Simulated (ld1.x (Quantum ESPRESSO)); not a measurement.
## Pseudopotential generation for Cf (Z = 98): PAW, LDA (PZ), scalar-relativistic.

Cf, PAW, made with ld1.x (Quantum ESPRESSO) 7.5 (LDA (PZ), scalar-relativistic). Core [Xe] 4f14 5d10 5f9, reference 6s2 6p6 6d1 7s1.5 7p0 (charge +0.5). Waves: 6s (bound): rcut 1.65, rcutus 2.05 bohr; 7s (bound): rcut 1.65, rcutus 2.05 bohr; 6p (bound): rcut 2.30, rcutus 2.95 bohr; 7p (bound, empty): rcut 2.30, rcutus 2.95 bohr; 6d (bound): rcut 1.80, rcutus 2.20 bohr; 6d channel at 0.35 Ry: rcut 1.80, rcutus 2.20 bohr. Local part: all-electron potential smoothed inside 1.90 bohr (lloc = -1). Core correction: Bessel-smoothed model core inside 1.55 bohr. Augmentation charge: GAUSS, radius 1.55 bohr.

All-electron outer shells of the reference configuration (LDA (PZ), scalar-relativistic, ld1.x):

```tsv
shell	level (eV)	outermost node (bohr)	outermost maximum (bohr)
6s	-63.53	0.69	1.18
6p	-30.44	0.79	1.42
5f	-11.59	0.38	0.86
7s	-7.59	1.54	3.05
6d	-4.86	0.94	2.18
7p	-3.32	1.98	4.33
```

Problem. Does the generator finish with these settings?

Solution. Yes, a potential is produced and its reference levels are reproduced.

Problem. Is the overlap operator S = 1 + Σ q|β⟩⟨β| positive definite (Bessel basis up to 400 Ry)?

Solution. No: its lowest eigenvalue is -0.306, in the p channel, so the generalised eigenproblem breaks down once the basis is large enough.

Its largest configuration-test error is -4.4 meV (6s2 6p6 6d1 7s1 7p0). Test run stopped at test 3 of 9 (negative rho).

The ghost test of this file was not conclusive. Its overlap operator is not positive definite in a basis up to 400 Ry (lowest eigenvalue s -0.03, p -0.31), so the file is unfit for use: the generalised eigenproblem breaks down once the basis is large enough, and its test numbers describe a broken file.

Run time: the run behind this took 2.3 s on one thread (processor not recorded).
